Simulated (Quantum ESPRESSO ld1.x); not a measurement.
Th II, 89 electrons, occupied as [Rn] 7s2 7p1 (not the ground configuration). Calculated with ld1.x of Quantum ESPRESSO 7.5: scalar-relativistic Kohn-Sham, LDA (Slater exchange, Perdew-Wang correlation), spin-polarised, spherical densities, point nucleus; open shells are filled with parallel spins first.

Normalised radial functions P(r) = r R(r), r in bohr:

r,6s up,6p up,7p up
0.003293,0.1164,0.0133,0.0051
0.003865,0.1220,0.0170,0.0065
0.004536,0.1260,0.0218,0.0083
0.005323,0.1275,0.0277,0.0106
0.006296,0.1255,0.0354,0.0135
0.007389,0.1191,0.0445,0.0170
0.008671,0.1074,0.0555,0.0212
0.01018,0.0895,0.0684,0.0261
0.01194,0.0644,0.0834,0.0318
0.01401,0.0320,0.1000,0.0382
0.01658,-0.0094,0.1186,0.0452
0.01945,-0.0542,0.1359,0.0519
0.02283,-0.1007,0.1511,0.0576
0.02679,-0.1441,0.1611,0.0614
0.03144,-0.1772,0.1625,0.0620
0.03719,-0.1921,0.1503,0.0573
0.04364,-0.1786,0.1218,0.0464
0.05121,-0.1324,0.0743,0.0283
0.0601,-0.0533,0.0089,0.0033
0.07052,0.0501,-0.0686,-0.0263
0.08276,0.1585,-0.1460,-0.0558
0.0979,0.2456,-0.2072,-0.0791
0.1149,0.2694,-0.2247,-0.0856
0.1348,0.2112,-0.1852,-0.0704
0.1582,0.0704,-0.0847,-0.0319
0.1857,-0.1199,0.0595,0.0233
0.2179,-0.2948,0.2075,0.0796
0.2577,-0.3776,0.3073,0.1171
0.3025,-0.3036,0.2990,0.1130
0.3549,-0.0827,0.1715,0.0631
0.4165,0.2132,-0.0468,-0.0210
0.4888,0.4645,-0.2838,-0.1110
0.5782,0.5510,-0.4518,-0.1718
0.6785,0.4012,-0.4561,-0.1670
0.7963,0.0562,-0.2839,-0.0927
0.9344,-0.3729,0.0239,0.0320
1.097,-0.7464,0.3787,0.1662
1.287,-0.9571,0.6798,0.2624
1.522,-0.9651,0.8569,0.2814
1.786,-0.8101,0.8671,0.2062
2.096,-0.5789,0.7490,0.0526
2.46,-0.3532,0.5610,-0.1436
2.887,-0.1830,0.3658,-0.3366
3.388,-0.0796,0.2068,-0.4833
4.008,-0.0269,0.0962,-0.5542
4.703,-0.0076,0.0387,-0.5327
5.519,-0.0017,0.0127,-0.4403
6.477,-0.0003,0.0033,-0.3124
7.6,0.0000,0.0007,-0.1885
8.919,0.0000,0.0001,-0.0954
10.55,0.0000,0.0000,-0.0379
12.38,0.0000,0.0000,-0.0126
14.53,0.0000,0.0000,-0.0033

6s up: eigenvalue -56.370 eV, 5 radial nodes at r = 0.0160, 0.0655, 0.168, 0.372, 0.814 bohr, <r> = 1.52 bohr, 90 % of the charge inside 2.16 bohr. 6p up: eigenvalue -33.321 eV, 4 radial nodes at r = 0.0613, 0.174, 0.404, 0.924 bohr, <r> = 1.85 bohr, 90 % of the charge inside 2.64 bohr. 7p up: eigenvalue -7.175 eV, 5 radial nodes at r = 0.0612, 0.174, 0.402, 0.900, 2.19 bohr, <r> = 4.58 bohr, 90 % of the charge inside 6.52 bohr.

Cost: the run behind this took 1.9 s of wall time on one thread (processor not recorded).
